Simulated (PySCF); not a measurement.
**Splitting trees**

Mapped SMILES: `[F:1][C:2]([F:3])=[C:4]([F:5])[C@@H:6]1[CH2:7][C@H:8]2[CH2:9][CH2:10][C@@H:11]12`; H(Xn) means a hydrogen on atom n. Ha(C7) is cis to C4 on the ring; Ha(C9), Ha(C10) are cis to C6 on the ring; Hb(C7) is trans to C4 on the ring; Hb(C9), Hb(C10) are trans to C6 on the ring.

All values are calculated (PySCF 2.14.0 with density-fitted response routines): B3LYP/pcJ-1 coupling constants (spin–dipole term only in couplings to heteroatoms), PBE0-D3(BJ)/def2-SVP geometry, σ from GIAO-PBE0/pcSseg-1. Gas phase, a single conformation, non-relativistic.

δ = σ(ref) − σ, references computed at the same level: TMS for $^{1}$H (σ = 31.27 ppm), $^{13}$C (σ = 184.41 ppm); $^{19}$F (σ = 177.25 ppm) vs CFCl3.

Spectrometer: 500 MHz for $^{1}$H. First-order analysis; couplings under 1 Hz (under 4 Hz in carbon signals) are ignored, and nearly equal couplings are merged; the smaller ones broaden or split the lines further.

Q: What pattern does Hb(C7) show ($^{1}$H)?

A: A doublet of doublets of doublets at δ 1.91: 13.2 Hz to Ha(C7) (1 × $^{1}$H, 2 bonds away), 9.2 Hz to H(C6) (1 × $^{1}$H, 3 bonds away), 1.2 Hz to H(C8) (1 × $^{1}$H, 3 bonds away). Lines in Hz from the centre (relative intensity): +11.8 (1), +10.6 (1), +2.6 (1), +1.4 (1), -1.4 (1), -2.6 (1), -10.6 (1), -11.8 (1). The outer lines are 23.6 Hz apart, the sum of the couplings kept, or 0.047 ppm at this field.

Q: What pattern does C2 show in the proton-coupled $^{13}$C spectrum?

A: A doublet of doublets of doublets at δ 160.4: 365.2 Hz to F3 (1 × $^{19}$F, 1 bond away), 348.0 Hz to F1 (1 × $^{19}$F, 1 bond away), 48.1 Hz to F5 (1 × $^{19}$F, 2 bonds away). Lines in Hz from the centre (relative intensity): +380.6 (1), +332.6 (1), +32.6 (1), +15.4 (1), -15.4 (1), -32.6 (1), -332.6 (1), -380.6 (1). The outer lines are 761.3 Hz apart, the sum of the couplings kept, or 6.055 ppm at this field.

Q: What pattern does F3 show ($^{19}$F)?

A: A doublet of doublets of doublets at δ -109.0: 58.9 Hz to F5 (1 × $^{19}$F, 3 bonds away), 2.8 Hz to H(C6) (1 × $^{1}$H, 4 bonds away), 2.1 Hz to F1 (1 × $^{19}$F, 2 bonds away). Lines in Hz from the centre (relative intensity): +31.9 (1), +29.8 (1), +29.1 (1), +27.0 (1), -27.0 (1), -29.1 (1), -29.8 (1), -31.9 (1). The outer lines are 63.8 Hz apart, the sum of the couplings kept, or 0.136 ppm at this field.

Q: What pattern does F1 show ($^{19}$F)?

A: A doublet of doublets of doublets at δ -125.6: 147.8 Hz to F5 (1 × $^{19}$F, 3 bonds away), 5.2 Hz to H(C6) (1 × $^{1}$H, 4 bonds away), 2.1 Hz to F3 (1 × $^{19}$F, 2 bonds away). Lines in Hz from the centre (relative intensity): +77.5 (1), +75.5 (1), +72.3 (1), +70.2 (1), -70.2 (1), -72.3 (1), -75.5 (1), -77.5 (1). The outer lines are 155.1 Hz apart, the sum of the couplings kept, or 0.330 ppm at this field.

Unscaled 3J(H,H) at this level run about 10 % above measured values. 3J across rotatable bonds or in flexible rings reflects this conformer alone.

Wall time of the runs with 20 atoms in the input: PBE0/pcSseg-1 NMR shielding, 38 s; B3LYP/pcJ-1 indirect spin-spin coupling, 2.2 min. They ran on 2 threads of Intel Xeon. Each time covers all that its run computed. The hosts were shared with other jobs.
